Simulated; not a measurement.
Consider the ligand exchange at a Ge–C bond: `C[CH](C)[Ge][Cl]` + NH₃ → `[NH2][Ge][Cl]` + propane.

Computed with an electronic-structure code on PBE0-D4/def2-TZVP structures; ΔE is electronic, products minus reactants. CCSD(T)/CBS is the MP2 limit (def2-TZVPP, def2-QZVPP) plus CCSD(T) − MP2 in def2-TZVPP, frozen cores. This one scheme is used for every species. DFT in def2-TZVPP. B3LYP here is the variant with VWN-RPA as its local correlation; programs differ in this. For Ge outer-core shells are correlated without core-valence functions, which leaves a few kJ/mol of doubt a bond. Scalar relativity is left out up to krypton. Each species was taken in one conformer, which may not be the lowest.

`C[CH](C)[Ge][Cl]`:

Cartesian coordinates in Å:
```
C 0.888 -0.976 0.231
C -0.495 -0.350 0.115
C -0.567 0.675 -1.010
Ge -1.115 0.463 1.842
Cl 0.510 1.930 2.065
H 1.644 -0.216 0.441
H 1.167 -1.474 -0.704
H 0.943 -1.728 1.025
H -1.232 -1.142 -0.077
H -0.331 0.209 -1.974
H -1.560 1.126 -1.108
H 0.150 1.483 -0.847
```

NH₃:

```xyz
4

N     0.228    0.002    0.166
H     0.394    0.484   -0.710
H    -0.060   -0.941   -0.064
H    -0.562    0.455    0.608
```

`[NH2][Ge][Cl]`:

Z-matrix (Å, degrees):
```
N
Ge 1 1.811
H 1 1.008 2 122.4
H 1 1.009 2 124.3 3 -180.0
Cl 2 2.209 1 95.7 3 -179.9
```

`CCC`:

```xyz
11

C    -0.585   -0.364   -1.085
C    -0.251    0.555    0.078
C     0.770   -0.048    1.027
H    -0.995   -1.313   -0.730
H     0.309   -0.592   -1.674
H    -1.319    0.086   -1.757
H     0.126    1.509   -0.306
H    -1.167    0.793    0.630
H     0.998    0.626    1.857
H     1.708   -0.266    0.508
H     0.405   -0.987    1.452
```

| level | ΔE (kcal/mol) | difference from CCSD(T)/CBS |
| --- | --- | --- |
| revPBE-D4 | -22.6 | 0.1 |
| B97M-V | -25.2 | -2.5 |
| PBE0-D4 | -23.6 | -0.9 |
| B3LYP-D4 | -24.5 | -1.8 |
| r2SCAN0-D4 | -25.0 | -2.3 |
| PBE | -25.4 | -2.7 |
| BLYP | -27.8 | -5.1 |
| PBE0 | -25.2 | -2.5 |
| CAM-B3LYP | -27.5 | -4.8 |
| RPA@PBE/def2-TZVPP | -22.9 | -0.2 |
| HF/def2-SVP | -28.0 | -5.3 |
| MP2/def2-SVP | -25.4 | -2.7 |
| MP2/def2-TZVPP | -23.0 | -0.3 |
| SCS-MP2/def2-TZVPP | -24.1 | -1.4 |
| CCSD(T)/def2-TZVPP | -23.1 | -0.4 |
| CCSD/CBS(def2) | -23.3 | -0.6 |
| CCSD(T)/CBS | -22.7 | 0 |

Question: What do rigid-rotor, harmonic-oscillator terms from PBE0-D4/def2-TZVP frequencies (298.15 K, 1 bar) make of the CCSD(T)/CBS value? (Best estimate.)

Answer: the program gave: ΔZPE = +1.2 kcal/mol, ΔH = -22.5 kcal/mol, ΔS = -4 J/(mol·K), ΔG = -22.2 kcal/mol. Modes under 50 cm⁻¹ make the entropy rough.

Largest T1 diagnostic among the species: 0.013.

In def2-TZVPP, CCSD(T) changes the Hartree–Fock value by +5.2 kcal/mol (the triples alone add +0.6 kcal/mol) and MP2 changes it by +5.3 kcal/mol. At CCSD(T), def2-SVP lies −2.4 kcal/mol from the extrapolated value and def2-TZVPP −0.4 kcal/mol.

CCSD(T)/CBS has its own doubt, a few kJ/mol and more with outer-core shells, so smaller differences from it don't rank the levels.

Wall-clock times of runs on species here (4 to 12 atoms): revPBE-D4/def2-TZVPP single point (4 runs), 0.56 to 2.7 s each; PBE0-D4/def2-TZVPP single point (4 runs), 0.46 to 3.9 s each; B3LYP-D4/def2-TZVPP single point (4 runs), 0.83 to 6 s each; PBE0-D4/def2-TZVP relaxation (4 runs), 2.4 to 27 s each; MP2/def2-QZVPP single point (3 runs), 5 to 38 s each; PBE0-D4/def2-TZVP vibrational analysis (4 runs), 7.5 s to 3.5 min each. They ran on 2 to 4 threads of various AMD EPYC and Arm Neoverse processors (where recorded). Some hosts were shared, and the program was a development build.
